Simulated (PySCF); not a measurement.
Ground-state electric properties of a mixed set of molecules.

All values: B3LYP/def2-SVPD (PySCF) at PBE0-D3(BJ)/def2-SVP geometries, gas phase, one conformer each. Core orbitals are frozen in the response; Δα² is half the sum of the squared differences of the principal polarisabilities. Atoms past krypton carry effective core potentials. The calculation is non-relativistic apart from the core potentials, for germanium too.

(1) Rank by HOMO energy, highest first.
A. `C[CH](C)[Ge]([Cl])([Cl])[Cl]` (C3H7Cl3Ge)
B. `BC#C` (C2H3B)
C. `C=CCC#CCC#[C][GeH3]` (C8H10Ge)
D. `[CH3][Sb]([CH3])([CH3])->[Al]([F])([F])[F]` (C3H9AlF3Sb)
E. `CC#[C][Ge@H]1[CH]=CC(C)=[CH]1` (C8H10Ge)

(2) Rank by polarisability anisotropy Δα, highest first.
A. `[CH]1=C(C)C=[CH][Ge@@H]1[C]#CC`
B. `BC#C`
C. Ge(iPr)Cl3 (`C[CH](C)[Ge]([Cl])([Cl])[Cl]`)
D. `[CH2:1]=[CH:2][CH2:3][C:4]#[C:5][CH2:6][C:7]#[C:8][GeH3:9]` with C1–C2–C3–C4 125°
E. `[CH3][Sb]([CH3])([CH3])->[Al]([F])([F])[F]` (Al(SbMe3)F3)

(3) Rank by mean static polarisability, highest first.
A. `CC#[C][Ge@H]1[CH]=CC(C)=[CH]1` (C8H10Ge)
B. `C(CC#[C][GeH3])#CCC=C` (C8H10Ge)
C. `[CH3][Sb]([CH3])([CH3])->[Al]([F])([F])[F]` (C3H9AlF3Sb)
D. `BC#C` (C2H3B)
E. `C[CH](C)[Ge]([Cl])([Cl])[Cl]` (C3H7Cl3Ge)

Answers

(1) E (-6.35 eV), C (-7.10 eV), B (-7.86 eV), D (-8.04 eV), A (-8.55 eV).

(2) D (13.48 Å³), A (9.82 Å³), B (4.58 Å³), C (1.70 Å³), E (1.03 Å³).

(3) B (19.57 Å³), A (18.62 Å³), E (16.12 Å³), C (15.02 Å³), D (5.80 Å³).

All values together:

```
                                    SMILES     formula  μ (D)  HOMO (eV)  LUMO (eV)  α (Å³)  Δα (Å³)  electrons  α per electron (Å³)  ΔSCF removal energy (eV)
                                      BC#C       C2H3B   1.03      -7.86      -2.64    5.80     4.58         20                0.290                     10.50
                       C=CCC#CCC#[C][GeH3]     C8H10Ge   0.73      -7.10      -0.28   19.57    13.48         90                0.217                      8.82
              C[CH](C)[Ge]([Cl])([Cl])[Cl]   C3H7Cl3Ge   3.28      -8.55      -1.63   16.12     1.70        108                0.149                         –
[CH3][Sb]([CH3])([CH3])->[Al]([F])([F])[F]  C3H9AlF3Sb   7.15      -8.04      -0.72   15.02     1.03        118                0.127                         –
             CC#[C][Ge@H]1[CH]=CC(C)=[CH]1     C8H10Ge   0.98      -6.35      -1.45   18.62     9.82         90                0.207                      8.22
```

Conformers: `[CH2:1]=[CH:2][CH2:3][C:4]#[C:5][CH2:6][C:7]#[C:8][GeH3:9]` with C1–C2–C3–C4 125°.

A dash marks a removal energy that wasn't run or isn't settled.

Timing: 5 timed runs behind this (TDDFT B3LYP/def2-SVPD; inputs of 6 to 19 atoms) needed 9.1 s to 13 min of wall time each (median 2.4 min), on one thread of various AMD EPYC and Arm Neoverse processors (where recorded). Some hosts were shared with other jobs.
